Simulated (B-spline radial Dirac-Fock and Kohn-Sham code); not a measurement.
## Elastic and transport cross sections of meitnerium for electrons

Model: relativistic (Dirac) partial waves in the static field of the Dirac-Fock atom with Furness-McCarthy exchange, without polarisation or absorption potentials. Program: a radial atomic solver. Below a few hundred eV the neglected polarisation potential matters, most of all at small angles. σ_tr1 and σ_tr2 weight the cross section with 1 − P₁ and 1 − P₂ of cos θ; "backward" is the share scattered beyond 90°.

```csv
energy (eV),σ (a₀²),σ_tr1 (a₀²),σ_tr2 (a₀²),σ/σ_tr1,backward (%)
50,46.4,13.8,22.7,3.36,10
69.4,46.2,8.79,15.8,5.26,5.7
76.2,45.8,8.34,13.9,5.49,5.6
77.5,45.7,8.32,13.6,5.49,5.7
91.6,?,?,?,?,?
100,41.9,10.3,10.4,4.09,10
105,40.5,11.0,10.2,3.69,12
110,38.8,11.6,10.1,3.33,13
176,18.9,9.52,7.42,1.98,27
193,17.1,8.07,6.43,2.12,25
```

Question: Fill in the row for 91.6 eV.

Answer: σ = 43.9 a₀², σ_tr1 = 9.15 a₀², σ_tr2 = 11.1 a₀², σ/σ_tr1 = 4.79, backward 7.9 %. The ratio σ/σ_tr1 is roughly the number of elastic collisions that randomise the direction.

Values without a named source are computed, but for edge energies of neutral atoms, which are taken from tables.
